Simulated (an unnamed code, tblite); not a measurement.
Spin states of W(C6H5NMe2)(CO)3 (C₁₁H₁₁NO₃W), formally d⁶, each relaxed with PBE-D4/def2-SVP in the unnamed code. Electronic energies in the gas phase.

In the def2 sets W takes a core potential; there is no spin–orbit coupling. The xTB rows come from tblite. B3LYP takes the VWN-RPA correlation. Correlated methods freeze 15 core orbitals; core or outer-core shells of W are correlated, in sets that lack core-valence functions. Single mean-field runs in def2-TZVP are fitted with def2-universal-jkfit.

Singlet geometry:

```xyz
27

W     0.581    0.535   -1.357
C    -0.637   -0.545    0.540
N    -0.434   -0.435    1.895
C     0.641   -1.192    2.520
C    -0.907    0.756    2.585
C     0.063   -1.536   -0.247
C    -0.189   -1.666   -1.646
C    -1.138   -0.835   -2.313
C    -1.739    0.217   -1.565
C    -1.507    0.367   -0.162
H     0.533   -2.277    2.320
H     1.647   -0.864    2.174
H     0.587   -1.053    3.615
H    -0.676    0.663    3.661
H    -2.006    0.866    2.489
H    -0.421    1.683    2.202
H     0.792   -2.206    0.220
H     0.347   -2.443   -2.207
H    -1.336   -0.952   -3.386
H    -2.422    0.921   -2.062
H    -2.011    1.180    0.369
C     1.732    1.331    0.042
O     2.341    1.731    0.965
C     0.481    2.298   -2.261
O     0.368    3.330   -2.804
C     2.191    0.188   -2.459
O     3.120   -0.062   -3.128
```

Triplet geometry:

Cartesian coordinates in Å:
```
W -0.6450 1.2861 -0.7773
C 0.4124 -0.8260 -0.0201
N 0.4964 -1.2898 1.2696
C 1.5345 -0.7858 2.1563
C -0.6894 -1.8608 1.8883
C 1.4088 0.0709 -0.5833
C 1.5689 0.1441 -2.0399
C 0.4649 -0.1306 -2.8365
C -0.7454 -0.6082 -2.2237
C -0.7444 -1.0586 -0.8364
H 2.5303 -0.8632 1.6781
H 1.3664 0.2744 2.4559
H 1.5557 -1.4051 3.0722
H -0.4358 -2.2131 2.9044
H -1.0598 -2.7327 1.3126
H -1.5165 -1.1167 1.9689
H 2.2447 0.4020 0.0424
H 2.4911 0.5667 -2.4607
H 0.4930 0.0373 -3.9238
H -1.6310 -0.8152 -2.8385
H -1.5882 -1.6537 -0.4706
C -0.7534 1.8275 1.1110
O -0.8451 2.0716 2.2574
C -2.6182 1.5550 -0.5961
O -3.7656 1.6780 -0.3947
C 0.0322 3.1750 -1.0199
O 0.4382 4.2709 -1.0957
```

Only these spin states were relaxed. A quintet, which d6 allows, wasn't run and may lie lower.

Second-order perturbation terms are unreliable where d shells bring near-degenerate states, and here MP2/def2-TZVP lies more than 0.4 eV from the median of the functionals without such a term.

```json
{"level": "GFN1-xTB", "triplet − singlet (kcal/mol)": "62.1", "lowest of these": "singlet", "remarks": "–"}
{"level": "GFN2-xTB", "triplet − singlet (kcal/mol)": "56.6", "lowest of these": "singlet", "remarks": "–"}
{"level": "HF/def2-TZVP", "triplet − singlet (kcal/mol)": "37.9", "lowest of these": "singlet", "remarks": "spin-contaminated (⟨S²⟩ 2.13) (triplet), test for broken spin undecided (singlet)"}
{"level": "PBE-D4/def2-TZVP", "triplet − singlet (kcal/mol)": "53.1", "lowest of these": "singlet", "remarks": "–"}
{"level": "r2SCAN-D4/def2-TZVP", "triplet − singlet (kcal/mol)": "52.6", "lowest of these": "singlet", "remarks": "–"}
{"level": "B3LYP-D4/def2-TZVP", "triplet − singlet (kcal/mol)": "51.4", "lowest of these": "singlet", "remarks": "–"}
{"level": "PBE0-D4/def2-TZVP", "triplet − singlet (kcal/mol)": "53.4", "lowest of these": "singlet", "remarks": "–"}
{"level": "r2SCAN0-D4/def2-TZVP", "triplet − singlet (kcal/mol)": "52.2", "lowest of these": "singlet", "remarks": "–"}
{"level": "PBE-QIDH/def2-TZVP", "triplet − singlet (kcal/mol)": "60.2", "lowest of these": "singlet", "remarks": "test for broken spin undecided (singlet)"}
{"level": "RPA@PBE/def2-TZVP", "triplet − singlet (kcal/mol)": "53.3", "lowest of these": "singlet", "remarks": "–"}
{"level": "MP2/def2-TZVP", "triplet − singlet (kcal/mol)": "77.1", "lowest of these": "singlet", "remarks": "spin-contaminated (⟨S²⟩ 2.13) (triplet), test for broken spin undecided (singlet)"}
```

| state | donor atoms | mean metal–ligand distance (Å) | range (Å) | Mulliken spin on the metal (PBE0) |
| --- | --- | --- | --- | --- |
| singlet | 9 | 2.262 | 1.98–2.50 | 0 |
| triplet | 9 | 2.347 | 1.97–2.79 | 0.87 |

⟨S²⟩ at PBE0-D4/def2-TZVP: singlet 0.00 (pure 0.00), triplet 2.01 (pure 2.00).

Change of the triplet − singlet gap on mixing in exact exchange, in kcal/mol: PBE to PBE0 (25 % exact exchange) 0.3; r2SCAN to r2SCAN0 (25 % exact exchange) -0.3.

The xTB methods have no spin-polarisation term.

Time and hardware: timed runs behind this (inputs of 27 atoms), on AMD EPYC 7R13, plus one NVIDIA H100 GPU. Of these: PBE0-D4/def2-TZVP single point in the unnamed code (2 runs), 3.9 to 5.5 s each on one NVIDIA H100 GPU, with 2 threads; B3LYP-D4/def2-TZVP single point in the unnamed code (2 runs), 4.5 to 9 s each on one NVIDIA H100 GPU, with 2 threads; r2SCAN0-D4/def2-TZVP single point in the unnamed code (2 runs), 6 to 8.5 s each on one NVIDIA H100 GPU, with 2 threads; MP2/def2-TZVP single point in the unnamed code (2 runs), 8 to 11 s each on one NVIDIA H100 GPU, with 2 threads; PBE-D4/def2-SVP relaxation in the unnamed code (2 runs), 23 s to 1.8 min each on one NVIDIA H100 GPU, with 2 threads. The hosts and some GPUs were shared with other jobs. The unnamed code was a development build.
